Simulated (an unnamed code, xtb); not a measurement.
PBE against PBE0 for C2H11NSi2 (SMILES CC(N)([SiH3])[SiH3]), multiplicity 1. Each level is taken at its own relaxed geometries (xtb for GFN2-xTB; the unnamed code for the rest; where no basis is named, def2-TZVP; DFT functionals carry a dispersion term only where D3 is named).

The structure compared is the lowest at PBE0 among those that both levels reach and that pass the checks made (modes over 15 cm⁻¹, clear bonding, no singlet with degenerate open orbitals and, where defined, T1 under 0.022 for singlets or 0.03 for open shells and <S²> within 0.1 of the pure value). Its geometry at PBE:

```xyz
16

C      0.1854     1.5383    -0.2697
C      0.0772     0.0646     0.1774
N      0.5383    -0.1926     1.5595
Si     1.1327    -1.0601    -0.9437
Si    -1.7332    -0.5307     0.1119
H     -0.4128     2.1924     0.3873
H      1.2305     1.8882    -0.2171
H     -0.1660     1.6907    -1.3021
H     -0.0005     0.3626     2.2316
H      1.5192     0.0819     1.6724
H      0.8262    -0.8021    -2.3866
H      0.9128    -2.5059    -0.6413
H      2.5766    -0.7261    -0.7019
H     -2.4996     0.2112     1.1690
H     -1.8434    -1.9970     0.3723
H     -2.3432    -0.2154    -1.2189
```
Charge 0, spin multiplicity 1.

```
quantity                                                                                                                         GFN2-xTB    PBE   PBE0
-------------------------------------------------------------------------------------------------------------------------------  --------  -----  -----
CC(N)([SiH3])[SiH3] (C1) above CC(N)([SiH3])[SiH3] (Cs) [another conformation, C–C–N–H torsions 59/178° against 60°] (kcal/mol)       0.7    0.1    [?]
mean C–C bond (Å)                                                                                                                   1.534  1.544    [?]
mean C–H bond (Å)                                                                                                                   1.091  1.103    [?]
mean C–Si bond (Å)                                                                                                                  1.914  1.907    [?]
mean N–C bond (Å)                                                                                                                   1.469  1.479    [?]
mean N–H bond (Å)                                                                                                                   1.016  1.025    [?]
mean Si–H bond (Å)                                                                                                                  1.464  1.498    [?]
highest mode (cm⁻¹)                                                                                                                  3365   3432    [?]
harmonic zero-point energy (kcal/mol)                                                                                               74.15  73.87  76.33
```

Task: Estimate the withheld PBE0 values from the levels shown.

Result: 
- CC(N)([SiH3])[SiH3] (C1) above CC(N)([SiH3])[SiH3] (Cs) [another conformation, C–C–N–H torsions 59/178° against 60°] (kcal/mol), PBE0: 0.4
- mean C–C bond (Å), PBE0: 1.534
- mean C–H bond (Å), PBE0: 1.095
- mean C–Si bond (Å), PBE0: 1.893
- mean N–C bond (Å), PBE0: 1.467
- mean N–H bond (Å), PBE0: 1.015
- mean Si–H bond (Å), PBE0: 1.489
- highest mode (cm⁻¹), PBE0: 3564

PBE − PBE0: CC(N)([SiH3])[SiH3] (C1) above CC(N)([SiH3])[SiH3] (Cs) [another conformation, C–C–N–H torsions 59/178° against 60°] (kcal/mol) -0.3; mean C–C bond (Å) +0.010; mean C–H bond (Å) +0.007; mean C–Si bond (Å) +0.014; mean N–C bond (Å) +0.012; mean N–H bond (Å) +0.010; mean Si–H bond (Å) +0.009; highest mode (cm⁻¹) -132; harmonic zero-point energy (kcal/mol) -2.46.

Energy differences are electronic, without zero-point terms. The ab initio and DFT runs are restricted. Only some starts were tried; other isomers or loose complexes may lie lower. Modes are matched by rank, not by symmetry. 

PBE0 is itself an approximate functional, so these are differences between two approximations. Differences are taken before rounding.
Bonds are judged by distance (1.2 times the sum of covalent radii, 1.32 for bridging hydrogen, 1.5 where pieces are held stiffly; atoms across a flat four-ring of two O, N, S or halogen bridges, and doubly bridged s-block atoms, are not joined).
